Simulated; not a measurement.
Values are calculated unless marked as measured or tabulated.
Q: Level of theory: scalar-relativistic Kohn-Sham, LB94 model potential, spin-polarised, spherical densities, finite nucleus; open shells are filled with parallel spins first (spin-orbit coupling, left out, can overturn this in heavy ions); Fermi nuclear charge, rms radius of each element as measured or else 0.836 A^(1/3) + 0.57 fm (a radial shooting solver on a logarithmic mesh with Libxc functionals). Response by self-consistent Sternheimer equations with the Hartree and adiabatic LDA kernel, the relativistic mass of each level held fixed and spin-orbit coupling left out. For heavy and open-shell atoms this level of theory can miss by tens of per cent. Rank Er3+, Ru, Pa, Ge+, Ti, F, O, Ta (NIST ground configurations) by static dipole polarisability, largest first.

A: Pa 121.9, Ti 80.78, Ta 63.15, Ru 44.43, Ge+ 16.13, O 5.004, Er3+ 4.821, F 3.543 bohr^3.

Run times: 8 timed runs behind this took 0.28 to 2.3 s of wall time each (median 0.99 s), on one thread (processor not recorded).
